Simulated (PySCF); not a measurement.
PySCF job for trichloro(fluoro)methane (CCl3F), SMILES FC(Cl)(Cl)Cl, M06-2X/def2-TZVP. Geometry optimised at B3LYP-D3(BJ)/def2-SVP.

```python
import numpy as np
from pyscf import gto, scf, dft, lo
from pyscf.data import radii
from pyscf.prop.polarizability import rks as pol

mol = gto.M(
    atom='''
    F    -0.00000000    0.00000001    1.59017401
    C    -0.00000000    0.00000001    0.25708173
    Cl    1.46340496    0.84489725   -0.31086385
    Cl    0.00000000   -1.68979450   -0.31086385
    Cl   -1.46340496    0.84489724   -0.31086385
    ''',
    basis='def2-TZVP',
    charge=0,
    spin=0,
    symmetry=True,
    max_memory=1600,
    verbose=4,
)
mf = dft.RKS(mol, xc='m06-2x').density_fit(auxbasis='def2-universal-jkfit')
mf.grids.level = 4
mf.conv_tol = 1e-10
mf.max_cycle = 100
mf.kernel()
mf.analyze()

# [left out here: the lines that compute and print the populations, bond orders and multipoles]
```

Program output:

```
PySCF version 2.14.0

[INPUT] verbose = 4
[INPUT] num. atoms = 5
[INPUT] num. electrons = 66
[INPUT] charge = 0
[INPUT] spin (= nelec alpha-beta = 2S) = 0
[INPUT] symmetry True subgroup None
[INPUT] Mole.unit = angstrom
[INPUT] Symbol           X                Y                Z      unit          X                Y                Z       unit  Magmom
[INPUT]  1 F      0.000000000000   0.000000010000   1.590174010000 AA    0.000000000000   0.000000018897   3.004993369301 Bohr   0.0
[INPUT]  2 C      0.000000000000   0.000000010000   0.257081730000 AA    0.000000000000   0.000000018897   0.485814061329 Bohr   0.0
[INPUT]  3 Cl     1.463404960000   0.844897250000  -0.310863850000 AA    2.765434583730   1.596624405898  -0.587447538528 Bohr   0.0
[INPUT]  4 Cl     0.000000000000  -1.689794500000  -0.310863850000 AA    0.000000000000  -3.193248811796  -0.587447538528 Bohr   0.0
[INPUT]  5 Cl    -1.463404960000   0.844897240000  -0.310863850000 AA   -2.765434583730   1.596624387001  -0.587447538528 Bohr   0.0

nuclear repulsion = 364.521605882059
point group symmetry = C3v, use subgroup Cs
symmetry origin: [ 0.00000000e+00 -5.72644316e-10  3.43586573e-09]
symmetry axis x: [-6.37809571e-10  1.00000000e+00  4.72585763e-09]
symmetry axis y: [ 3.48572498e-17 -4.72585763e-09  1.00000000e+00]
symmetry axis z: [ 1.00000000e+00  6.37809571e-10 -3.18430526e-17]
num. orbitals of irrep A' = 104
num. orbitals of irrep A" = 69
number of shells = 61
number of NR pGTOs = 281
number of NR cGTOs = 173
basis = def2-TZVP
ecp = {}


[settings echo left out]
init E= -1519.17261278767
HOMO (A") = -0.363242252530157  LUMO (A') = -0.0480945645931499  gap/eV = 8.57561
cycle= 1 E= -1518.34918699861  delta_E= 0.823  |g|= 0.89  |ddm|= 1.88
HOMO (A") = -0.405118591581393  LUMO (A') = -0.129032930269217  gap/eV = 7.51267
cycle= 2 E= -1518.0882998683  delta_E= 0.261  |g|= 1.53  |ddm|= 1.21
HOMO (A") = -0.387222686996624  LUMO (A') = -0.0234485434704886  gap/eV = 9.89880
cycle= 3 E= -1518.53585153421  delta_E= -0.448  |g|= 0.0669  |ddm|= 0.717
HOMO (A") = -0.388884888127864  LUMO (A') = -0.0158100065159417  gap/eV = 10.15188
cycle= 4 E= -1518.53653652649  delta_E= -0.000685  |g|= 0.0315  |ddm|= 0.0432
HOMO (A") = -0.388352315013171  LUMO (A') = -0.0133928702220203  gap/eV = 10.20317
cycle= 5 E= -1518.53672352901  delta_E= -0.000187  |g|= 0.00891  |ddm|= 0.0203
HOMO (A") = -0.388165876303323  LUMO (A') = -0.0133146416666747  gap/eV = 10.20022
cycle= 6 E= -1518.53673795863  delta_E= -1.44e-05  |g|= 0.00213  |ddm|= 0.00591
HOMO (A") = -0.388380594230147  LUMO (A') = -0.0134380818895181  gap/eV = 10.20271
cycle= 7 E= -1518.53673912949  delta_E= -1.17e-06  |g|= 0.000407  |ddm|= 0.00205
HOMO (A") = -0.388333993054849  LUMO (A') = -0.0133871610998  gap/eV = 10.20282
cycle= 8 E= -1518.53673918189  delta_E= -5.24e-08  |g|= 0.000102  |ddm|= 0.000464
HOMO (A") = -0.388338807619205  LUMO (A') = -0.0133890013494025  gap/eV = 10.20290
cycle= 9 E= -1518.53673918473  delta_E= -2.84e-09  |g|= 2.11e-05  |ddm|= 9.94e-05
HOMO (A") = -0.38834013881498  LUMO (A') = -0.0133879694645174  gap/eV = 10.20297
cycle= 10 E= -1518.53673918485  delta_E= -1.19e-10  |g|= 5.46e-06  |ddm|= 2.08e-05
HOMO (A") = -0.388339643825511  LUMO (A') = -0.0133877969929515  gap/eV = 10.20296
cycle= 11 E= -1518.53673918485  delta_E= -3.64e-12  |g|= 7.34e-07  |ddm|= 6.24e-06
HOMO (A") = -0.388339794655851  LUMO (A') = -0.0133879927470133  gap/eV = 10.20296
Extra cycle  E= -1518.53673918485  delta_E= 3.18e-12  |g|= 4.54e-07  |ddm|= 1.03e-06
converged SCF energy = -1518.53673918485
**** SCF Summaries ****
Total Energy =                       -1518.536739184847193
Nuclear Repulsion Energy =             364.521605882058680
One-electron Energy =                -2822.693452628708656
Two-electron Energy =                  939.635107561802556
Two-electron Coulomb Energy =         1040.209702094058002
DFT Exchange-Correlation Energy =     -100.574594532255446
HOMO-LUMO gap [eV] =                    10.202958220635956
Wave-function symmetry = A'
occupancy for each irrep:     A'   A"
                              21   12
**** MO energy ****
MO #1 (A' #1), energy= -102.681167921025 occ= 2
MO #2 (A' #2), energy= -102.681162583464 occ= 2
MO #3 (A" #1), energy= -102.681161766206 occ= 2
MO #4 (A' #3), energy= -25.31058884452 occ= 2
MO #5 (A' #4), energy= -10.8166616324478 occ= 2
MO #6 (A' #5), energy= -9.84405408628645 occ= 2
MO #7 (A" #2), energy= -9.84405077663731 occ= 2
MO #8 (A' #6), energy= -9.84404334946497 occ= 2
MO #9 (A' #7), energy= -7.56625318489068 occ= 2
MO #10 (A' #8), energy= -7.56624818804974 occ= 2
MO #11 (A" #3), energy= -7.56624637139923 occ= 2
MO #12 (A' #9), energy= -7.56037045533035 occ= 2
MO #13 (A" #4), energy= -7.56036672796072 occ= 2
MO #14 (A' #10), energy= -7.56036507595984 occ= 2
MO #15 (A" #5), energy= -7.56031357213995 occ= 2
MO #16 (A' #11), energy= -7.56030920462055 occ= 2
MO #17 (A" #6), energy= -7.56030774544386 occ= 2
MO #18 (A' #12), energy= -1.43889485285498 occ= 2
[...]
MO #160 (A" #65), energy= 10.7729169634292 occ= 0
MO #161 (A" #66), energy= 10.7780703111191 occ= 0
MO #162 (A' #96), energy= 10.7780709122102 occ= 0
MO #163 (A' #97), energy= 10.7880578151588 occ= 0
MO #164 (A" #67), energy= 10.8424870409175 occ= 0
MO #165 (A' #98), energy= 10.842491276418 occ= 0
MO #166 (A' #99), energy= 11.2564404362107 occ= 0
MO #167 (A" #68), energy= 11.2564470857301 occ= 0
MO #168 (A' #100), energy= 11.3166174592573 occ= 0
MO #169 (A' #101), energy= 21.9544455403592 occ= 0
MO #170 (A' #102), energy= 25.182230703368 occ= 0
MO #171 (A" #69), energy= 25.1822331967334 occ= 0
MO #172 (A' #103), energy= 25.2843612173352 occ= 0
MO #173 (A' #104), energy= 57.2577225515506 occ= 0
 ** Mulliken pop on meta-lowdin orthogonal AOs  **
 ** Mulliken pop  **
pop of  0 F 1s            1.99999
pop of  0 F 2s            1.83572
pop of  0 F 3s            0.00530
pop of  0 F 4s            0.00062
pop of  0 F 5s            0.00005
pop of  0 F 2px           1.93508
pop of  0 F 2py           1.93508
pop of  0 F 2pz           1.50759
pop of  0 F 3px           0.00374
pop of  0 F 3py           0.00374
pop of  0 F 3pz           0.00150
pop of  0 F 4px           0.00034
pop of  0 F 4py           0.00034
pop of  0 F 4pz           0.00052
pop of  0 F 3dxy          0.00006
pop of  0 F 3dyz          0.00179
pop of  0 F 3dz^2         0.00519
pop of  0 F 3dxz          0.00179
pop of  0 F 3dx2-y2       0.00006
pop of  0 F 4dxy          0.00001
pop of  0 F 4dyz          0.00020
pop of  0 F 4dz^2         0.00050
pop of  0 F 4dxz          0.00020
pop of  0 F 4dx2-y2       0.00001
pop of  0 F 4f-3          0.00000
pop of  0 F 4f-2          0.00001
pop of  0 F 4f-1          0.00010
pop of  0 F 4f+0          0.00028
pop of  0 F 4f+1          0.00010
pop of  0 F 4f+2          0.00001
pop of  0 F 4f+3          0.00000
pop of  1 C 1s            1.99996
pop of  1 C 2s            1.03182
pop of  1 C 3s            0.00841
pop of  1 C 4s            0.00219
pop of  1 C 5s            0.00014
pop of  1 C 2px           0.90953
pop of  1 C 2py           0.90953
pop of  1 C 2pz           0.74834
pop of  1 C 3px           0.00582
pop of  1 C 3py           0.00582
pop of  1 C 3pz           0.00977
pop of  1 C 4px           0.00186
pop of  1 C 4py           0.00186
pop of  1 C 4pz           0.00097
pop of  1 C 3dxy          0.00605
pop of  1 C 3dyz          0.00737
pop of  1 C 3dz^2         0.00562
pop of  1 C 3dxz          0.00737
pop of  1 C 3dx2-y2       0.00605
pop of  1 C 4dxy          0.00005
pop of  1 C 4dyz          0.00018
pop of  1 C 4dz^2         0.00042
pop of  1 C 4dxz          0.00018
pop of  1 C 4dx2-y2       0.00005
pop of  1 C 4f-3          0.00109
pop of  1 C 4f-2          0.00010
pop of  1 C 4f-1          0.00048
pop of  1 C 4f+0          0.00106
pop of  1 C 4f+1          0.00048
pop of  1 C 4f+2          0.00010
pop of  1 C 4f+3          0.00025
pop of  2 Cl 1s           1.99999
pop of  2 Cl 2s           1.99975
pop of  2 Cl 3s           1.88566
pop of  2 Cl 4s           0.00325
pop of  2 Cl 5s           0.00023
pop of  2 Cl 2px          1.99997
pop of  2 Cl 2py          1.99998
pop of  2 Cl 2pz          1.99998
pop of  2 Cl 3px          1.43882
pop of  2 Cl 3py          1.78567
pop of  2 Cl 3pz          1.88713
pop of  2 Cl 4px          0.00402
pop of  2 Cl 4py          0.00281
pop of  2 Cl 4pz          0.00237
pop of  2 Cl 5px          0.00032
pop of  2 Cl 5py          0.00013
pop of  2 Cl 5pz          0.00007
pop of  2 Cl 6px          0.00011
pop of  2 Cl 6py          0.00012
pop of  2 Cl 6pz          0.00011
pop of  2 Cl 3dxy         0.00561
pop of  2 Cl 3dyz         0.00137
pop of  2 Cl 3dz^2        0.00213
pop of  2 Cl 3dxz         0.00341
pop of  2 Cl 3dx2-y2      0.00340
pop of  2 Cl 4dxy         0.00016
pop of  2 Cl 4dyz         0.00013
pop of  2 Cl 4dz^2        0.00015
pop of  2 Cl 4dxz         0.00026
pop of  2 Cl 4dx2-y2      0.00030
pop of  2 Cl 4f-3         0.00039
pop of  2 Cl 4f-2         0.00030
pop of  2 Cl 4f-1         0.00009
pop of  2 Cl 4f+0         0.00018
pop of  2 Cl 4f+1         0.00022
pop of  2 Cl 4f+2         0.00017
pop of  2 Cl 4f+3         0.00031
pop of  3 Cl 1s           1.99999
pop of  3 Cl 2s           1.99975
pop of  3 Cl 3s           1.88566
pop of  3 Cl 4s           0.00325
pop of  3 Cl 5s           0.00023
pop of  3 Cl 2px          1.99998
pop of  3 Cl 2py          1.99996
pop of  3 Cl 2pz          1.99998
pop of  3 Cl 3px          1.95909
pop of  3 Cl 3py          1.26538
pop of  3 Cl 3pz          1.88713
pop of  3 Cl 4px          0.00220
pop of  3 Cl 4py          0.00463
pop of  3 Cl 4pz          0.00237
pop of  3 Cl 5px          0.00004
pop of  3 Cl 5py          0.00041
pop of  3 Cl 5pz          0.00007
pop of  3 Cl 6px          0.00012
pop of  3 Cl 6py          0.00011
pop of  3 Cl 6pz          0.00011
pop of  3 Cl 3dxy         0.00229
pop of  3 Cl 3dyz         0.00444
pop of  3 Cl 3dz^2        0.00213
pop of  3 Cl 3dxz         0.00035
pop of  3 Cl 3dx2-y2      0.00672
pop of  3 Cl 4dxy         0.00038
pop of  3 Cl 4dyz         0.00033
pop of  3 Cl 4dz^2        0.00015
pop of  3 Cl 4dxz         0.00006
pop of  3 Cl 4dx2-y2      0.00008
pop of  3 Cl 4f-3         0.00039
pop of  3 Cl 4f-2         0.00010
pop of  3 Cl 4f-1         0.00029
pop of  3 Cl 4f+0         0.00018
pop of  3 Cl 4f+1         0.00002
pop of  3 Cl 4f+2         0.00036
pop of  3 Cl 4f+3         0.00031
pop of  4 Cl 1s           1.99999
pop of  4 Cl 2s           1.99975
pop of  4 Cl 3s           1.88566
pop of  4 Cl 4s           0.00325
pop of  4 Cl 5s           0.00023
pop of  4 Cl 2px          1.99997
pop of  4 Cl 2py          1.99998
pop of  4 Cl 2pz          1.99998
pop of  4 Cl 3px          1.43882
pop of  4 Cl 3py          1.78567
pop of  4 Cl 3pz          1.88713
pop of  4 Cl 4px          0.00402
pop of  4 Cl 4py          0.00281
pop of  4 Cl 4pz          0.00237
pop of  4 Cl 5px          0.00032
pop of  4 Cl 5py          0.00013
pop of  4 Cl 5pz          0.00007
pop of  4 Cl 6px          0.00011
pop of  4 Cl 6py          0.00012
pop of  4 Cl 6pz          0.00011
pop of  4 Cl 3dxy         0.00561
pop of  4 Cl 3dyz         0.00137
pop of  4 Cl 3dz^2        0.00213
pop of  4 Cl 3dxz         0.00341
pop of  4 Cl 3dx2-y2      0.00340
pop of  4 Cl 4dxy         0.00016
pop of  4 Cl 4dyz         0.00013
pop of  4 Cl 4dz^2        0.00015
pop of  4 Cl 4dxz         0.00026
pop of  4 Cl 4dx2-y2      0.00030
pop of  4 Cl 4f-3         0.00039
pop of  4 Cl 4f-2         0.00030
pop of  4 Cl 4f-1         0.00009
pop of  4 Cl 4f+0         0.00018
pop of  4 Cl 4f+1         0.00022
pop of  4 Cl 4f+2         0.00017
pop of  4 Cl 4f+3         0.00031
 [note: PySCF takes these on meta-Lowdin orbitals]
 ** Mulliken atomic charges  **
charge of    0F =     -0.23990
charge of    1C =      0.32709
charge of    2Cl =     -0.02906
charge of    3Cl =     -0.02906
charge of    4Cl =     -0.02906
Dipole moment(X, Y, Z, Debye):  0.00000, -0.00000, -0.37740
Mulliken charges [-0.1182  0.1732 -0.0183 -0.0183 -0.0183] spin [0. 0. 0. 0. 0.]
lowdin charges [ 0.1836 -1.2383  0.3516  0.3516  0.3516] spin [0. 0. 0. 0. 0.]
meta_lowdin charges [-0.2399  0.3271 -0.0291 -0.0291 -0.0291] spin [0. 0. 0. 0. 0.]
IAO charges [-0.2528  0.2903 -0.0125 -0.0125 -0.0125] spin [0. 0. 0. 0. 0.]
bond order F1-C2: Mayer 1.105, Wiberg (Lowdin) 1.834
bond order C2-Cl3: Mayer 1.173, Wiberg (Lowdin) 1.691
bond order C2-Cl4: Mayer 1.173, Wiberg (Lowdin) 1.691
bond order Cl3-Cl4: Mayer 0.023, Wiberg (Lowdin) 0.109
bond order C2-Cl5: Mayer 1.173, Wiberg (Lowdin) 1.691
bond order Cl3-Cl5: Mayer 0.023, Wiberg (Lowdin) 0.109
bond order Cl4-Cl5: Mayer 0.023, Wiberg (Lowdin) 0.109
dipole / D [ 0.     -0.     -0.3774] traceless quadrupole (Buckingham) / D A [[ 1.0753e+00  0.0000e+00  0.0000e+00]
 [ 0.0000e+00  1.0755e+00 -5.0000e-04]
 [ 0.0000e+00 -5.0000e-04 -2.1508e+00]]
ESP charges [ 0.0579 -0.3209  0.0882  0.0867  0.0882]
Isotropic polarizability 49.0331799688
Polarizability anisotropy 16.0093451606
```

The calculation finished and met its thresholds.

Cost: around 110 core-seconds (rough).
